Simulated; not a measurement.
Mn3+, 22 electrons, occupied as [Ne] 3s1 3p6 3d4 4d1 (not the ground configuration).

Method: Dirac Kohn-Sham, XLYP, spin-unpolarised, spherical densities, point nucleus; open shells are shared between the two j in proportion to 2j + 1; computed with a radial shooting solver on a logarithmic mesh with Libxc functionals.

Energy parts (eV):
| part | energy |
|---|---|
| total | -31365.617 |
| kinetic | 31769.610 |
| electron-nucleus | -73879.802 |
| Hartree | 12127.832 |
| exchange-correlation | -1383.256 |

Orbitals (lengths in bohr, moments of r in powers of bohr; <r^-3> diverges for s and p1/2; r(max) is where P^2 peaks):
orbital  occ.  eigenvalue (eV)  <r^-3>      <r>   r(max)       <r^4>  small-component weight
1s1/2       2        -6486.280       -  0.06089  0.03986  0.00006392                8.07e-03
2s1/2       2        -796.5197       -   0.2791   0.2324     0.01484                1.47e-03
2p1/2       2        -690.0959       -   0.2449   0.1865     0.01115                1.45e-03
2p3/2       4        -679.6331   410.1   0.2478   0.1889     0.01161                1.43e-03
3s1/2       1        -134.0432       -   0.8326   0.7291       1.008                3.31e-04
3p1/2       2        -103.1937       -   0.8650   0.7361       1.294                2.97e-04
3p3/2       4        -101.8209   54.17   0.8728   0.7427       1.340                2.93e-04
3d3/2     1.6         -52.5174   5.416   0.9707   0.7145       2.842                2.12e-04
3d5/2     2.4         -52.3570   5.339   0.9734   0.7164       2.871                2.11e-04
4d3/2     0.4         -17.6212  0.6863    3.256    2.940       222.9                3.74e-05
4d5/2     0.6         -17.6008  0.6785    3.261    2.944       223.9                3.74e-05

The highest occupied level is 4d5/2 at -17.601 eV. Summed over all electrons, <r^2> = 23.55 bohr^2, which gives a Langevin (diamagnetic) susceptibility term of -18.7 x 10^-6 cm^3/mol. The density falls to 0.001 e/bohr^3 at r = 4.16 bohr.

Time and hardware: the run behind this took 0.12 s on one thread of Intel Xeon Platinum 8488C. The host was shared, so the time is rough.
